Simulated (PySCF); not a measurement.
# What settings do to a single point of [HfF3(H2O)2]+

The sound run of [HfF3(H2O)2]+ (singlet) uses PySCF 2.14.0, RKS B3LYP, Hf def2-SVP with ECP60, F def2-SVP, O def2-SVP, H def2-SVP; non-relativistic Hamiltonian with scalar-relativistic core potentials where named; density fitting; no spin-orbit coupling, grid (50, 194), threshold 1e-8 Eh and 55 cycles, at the relaxed geometry:

```xyz
10

Hf    0.0304    0.0000   -0.1686
F    -1.1319    0.0000    1.3477
F    -0.8289    0.0000   -1.8552
F     1.9384    0.0000   -0.2407
O     0.2004    2.1844    0.1629
H     0.9412    2.7492   -0.1238
H    -0.4239    2.7346    0.6703
O     0.2004   -2.1844    0.1629
H    -0.4239   -2.7346    0.6703
H     0.9412   -2.7492   -0.1238
```

There Hf1 has a Mulliken charge of 1.41 e and the dipole about the centre of mass is 2.10 D. Each run below changes one thing and starts from free metal ions and neutral atoms unless it says otherwise; with 55 cycles, smearing, a level shift and second-order steps follow where DIIS fails, and their cycles count. Energy shifts count from the sound run.

| change | outcome | cycles | energy shift (eV) | largest force component (eV/Å) | charge on Hf1 (e) | dipole about the centre of mass (D) |
| --- | --- | --- | --- | --- | --- | --- |
| start from a density of up to 30 smeared cycles (not counted) | converged | 6 | 0.0000 | 0.02 | 1.41 | 2.10 |
| grid (10, 14) | converged | 10 | -8.40 | 12.80 | 1.36 | 1.99 |
| all coordinates × 0.94 | converged | 9 | 1.45 | 5.00 | 1.28 | 1.98 |

Task: How does the run with this change end: cycle limit 8?

Result: outcome not converged, cycles 8.

Unsound on purpose, so not properties of the compound: grid (10, 14).

Forces carry noise of the integration grid, about 0.01 to 0.03 eV/Å.

Run times: 6 timed runs behind this (inputs of 10 atoms; 1 unconverged or failed) lasted 2.4 s to 1.7 min of wall time each (median 5.8 s), on 2 threads of Arm Neoverse V1. The hosts were shared with other jobs.
